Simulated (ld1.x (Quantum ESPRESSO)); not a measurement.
terbium (Tb) ultrasoft: all-electron and pseudo phase curves

ld1.x (Quantum ESPRESSO) 7.5 input, shortened:

```
&input
   title='Tb', zed=65., rel=1, dft='PBE', iswitch=3,
   config='[Xe] 4f8 5d1 6s2 6p0'
 /
 &inputp
   pseudotype=3, tm=.true., lloc=-1, rcloc=3.20,
   nlcc=.false.,
   which_augfun='PSQ', rmatch_augfun=2.56
 /
6
5S  1  0   2.00   0.00  2.56  2.72  0.0
6S  2  0   2.00   0.00  2.56  2.72  0.0
5P  2  1   6.00   0.00  2.82  3.14  0.0
6P  3  1   0.00   0.00  2.82  3.14  0.0
5D  3  2   1.00   0.00  3.24  4.02  0.0
5D  3  2   0.00   1.80  3.24  4.02  0.0
 &test
   configts(1)='5s2 5p6 5d1 6s2 6p0'
 /
```

The phase is arctan(r·u′/u) with u = r·R(r), unwrapped; energies in Ry, scanned from -6 to 5 Ry. A pole is an energy at which the radial function vanishes at the test radius. The pseudo phase is shifted by a multiple of π to meet the all-electron one at the reference energy, and phase errors are pseudo minus all-electron; the curves can meet again beyond the range given. Levels narrower than the energy grid can be missing from the lists of poles. n/a: not evaluated, since a narrow level or a reset projector energy made the automatic matching unsafe.

```
channel  radius (bohr)  reference energy (Ry)  poles, all-electron  poles, pseudo  unbroken range about the reference energy with phases within 0.05 rad  phase error 1 Ry above the reference energy (rad)
      s           4.35                  -0.31           0.18, 3.19     0.18, 2.96                                                              below 1.2                                             -0.003
      p           4.35                  -0.10           0.81, 4.04     0.79, 3.56                                                                    n/a                                                n/a
      d           4.35                  -0.18          -0.04, 2.03    -0.04, 2.03                                                              below 3.4                                             -0.038
```

Phases in the p channel:

```
E (Ry)  all-electron  pseudo
 -6.00         1.474   1.474
 -5.74         1.472   1.472
 -5.48         1.470   1.470
 -5.22         1.467   1.467
 -4.96         1.464   1.464
 -4.70         1.461   1.461
 -4.44         1.458   1.457
 -4.18         1.454   1.454
 -3.92         1.450   1.450
 -3.66         1.445   1.445
 -3.40         1.440   1.439
 -3.14         1.433   1.433
 -2.88         1.426   1.426
 -2.62         1.418   1.418
 -2.36         1.407   1.407
 -2.10         1.374   1.374
 -1.84        -1.750  -1.750
 -1.58        -1.772  -1.772
 -1.32        -1.797  -1.797
 -1.06        -1.832  -1.832
 -0.80        -1.889  -1.889
 -0.54        -1.996  -1.997
 -0.28        -2.288  -2.289
 -0.02        -3.465  -3.466
  0.24        -4.368  -4.370
  0.50        -4.597  -4.600
  0.76        -4.699  -4.704
  1.02        -4.768  -4.775
  1.28        -4.830  -4.845
  1.54        -4.907  -4.944
  1.80        -5.041  -5.167
  2.06        -5.426  -6.216
  2.32        -6.816  -7.407
  2.58        -7.476  -7.649
  2.84        -7.653  -7.742
  3.10        -7.733  -7.795
  3.36        -7.780  -7.831
  3.62        -7.814  -7.860
  3.88        -7.840  -7.887
  4.14        -7.863  -7.914
  4.40        -7.885  -7.946
  4.66        -7.907  -7.987
  4.92        -7.933  -8.050
```

The calculation behind this took 1.3 s (wall time) on one thread (processor not recorded).
